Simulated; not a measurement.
**One reagent, a row of partners**

Insertion of a multiple bond into an element–hydrogen or element–carbon bond (the π bond opens): SiH₄ meets different reagents, and the same bond of it breaks. Each row is one chosen step, not always the lowest open to these reactants.

Gas-phase electronic energies, without zero-point energy, by CCSD(T) at an estimated basis limit (MP2 extrapolated from triple and quadruple zeta, plus CCSD(T) − MP2 in triple zeta); the program, def2-TZVPP and QZVPP, frozen cores, on PBE0-D4/def2-TZVP structures. Extrapolation: Hartree–Fock as exp(−7.88 √X), correlation as X^−2.97. All energies, in kJ/mol, count from the separated reactants, without counterpoise correction; the start and end structures are the complexes reached by relaxing down from the saddle, and deeper ones may exist. Brackets give SMILES, or, where every atom is bracketed, only which atoms are joined. Steps whose reference was doubtful or whose search ended elsewhere are left out.

| reactants | products | broken | formed | start structure | saddle | end structure | saddle by PBE0-D4/TZ |
| --- | --- | --- | --- | --- | --- | --- | --- |
| CH₃N ([CH2][NH]) + SiH₄ | CH₇NSi ([CH3][NH][SiH3]) | H–Si | C–H, N–Si | -10.8 | 196.8 | -164.9 | 168.5 |
| C₃H₆ (C=CC) + SiH₄ | C₃H₁₀Si (CCC[SiH3]) | H–Si | C–H, C–Si | -8.3 | 206.0 | -123.5 | 174.9 |
| C₂H₃N (CC#N) + SiH₄ | C₂H₇NSi (CC=N[SiH3]) | H–Si | C–H, N–Si | -7.1 | 217.9 | -77.9 | 190.6 |
| SiH₄ + CO₂ | CH₄O₂Si ([O][CH][O][SiH3]) | H–Si | C–H, O–Si | -4.4 | ? | -51.9 | 159.0 |

Problem. What is the height of the saddle for SiH₄ + CO₂? (An estimate is asked for; the value comes from the calculation.)

Solution. By the calculation: 177.9 kJ/mol relative to the separated reactants, the lowest of the series; above its start structure the barrier is 177.9 − (-4.4) ≈ 182.3 kJ/mol.

Problem. How do the PBE0-D4 saddles lie against the coupled-cluster estimate?

Solution. All lower, by 18.9 to 31.0 kJ/mol.

T1 diagnostic: at most 0.024.

For scale, one of the runs: CCSD(T)/def2-TZVPP, 275 basis functions (an equivalent command: `dft run in.yaml --threads 4`). Hardware: 4 CPU threads, shared host. Wall time 2.8 min; peak host memory 7.4 GiB.
